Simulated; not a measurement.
All-electron atom: the argon ion Ar3+ in [Ne] 3s1 3p4 (not the ground configuration).

Calculated with a radial shooting solver on a logarithmic mesh with Libxc functionals: scalar-relativistic Kohn-Sham, Wu-Cohen GGA, spin-unpolarised, spherical densities, point nucleus.

Energy parts (eV):
| part | energy |
|---|---|
| total | -14290.209 |
| kinetic | 14367.311 |
| electron-nucleus | -33421.506 |
| Hartree | 5554.957 |
| exchange-correlation | -790.971 |

Orbitals (lengths in bohr, moments of r in powers of bohr; r(90%) holds 90 % of the orbital's charge):
orbital  occ.  eigenvalue (eV)  r(90%)      <r^4>      <r>
1s          2        -3169.583   0.153  0.0002527  0.08577
2s          2        -345.7880   0.646    0.07376   0.4137
2p          6        -279.1932   0.622    0.06483   0.3757
3s          1         -66.0603    1.91      5.649    1.287
3p          4         -50.4248    2.10      8.272    1.390

The highest occupied level is 3p at -50.425 eV. Summed over all electrons, <r^2> = 12.35 bohr^2, which gives a Langevin (diamagnetic) susceptibility term of -9.78 x 10^-6 cm^3/mol.

Cost: the run behind this took 0.06 s on one thread (processor not recorded).
